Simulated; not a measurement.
Results of a calculation; reference values are marked as such.
Species: the phosphorus ion P+. Configuration: [Ne] 3s2 3p(up 1.75, down 0.25) (fractional occupations, a model configuration).

Level of theory: non-relativistic Kohn-Sham, PBE, spin-polarised, spherical densities, point nucleus (a radial shooting solver on a logarithmic mesh with Libxc functionals).

Energy parts (eV):
| part | energy |
|---|---|
| total | -9271.212 |
| kinetic | 9259.021 |
| electron-nucleus | -21934.394 |
| Hartree | 4021.144 |
| exchange-correlation | -616.983 |

Orbitals (lengths in bohr, moments of r in powers of bohr; r(90%) holds 90 % of the orbital's charge):
orbital  occ.  eigenvalue (eV)   <1/r>  r(90%)      <r^4>    <r^2>
1s up       1        -2088.609   14.56   0.186  0.0005459  0.01454
1s down     1        -2088.429   14.56   0.186  0.0005458  0.01454
2s up       1        -183.6647   2.807   0.819     0.1928   0.3243
2s down     1        -183.4773   2.807   0.819     0.1922   0.3241
2p up       3        -135.1655   2.707   0.812     0.1922   0.2960
2p down     3        -134.9105   2.706   0.811     0.1911   0.2957
3s up       1         -23.8829  0.7472    2.73      23.82    3.825
3s down     1         -22.2227  0.7494    2.76      24.69    3.862
3p up    1.75         -14.8716  0.6323    3.26      48.22    5.269
3p down  0.25         -13.2757  0.6254    3.36      53.88    5.501

The highest occupied level is 3p down at -13.276 eV. The spin density at the nucleus is -0.1646 e/bohr^3 (1s -0.1123, 2s 0.0584, 3s -0.1107), a Fermi contact field of -8.63 T. The density falls to 0.001 e/bohr^3 at r = 3.83 bohr. Spin moment in Bohr magnetons: 1.5. The electron density at the nucleus is 2192 e/bohr^3.

Timing: the calculation behind this took 0.11 s on one thread (processor not recorded).
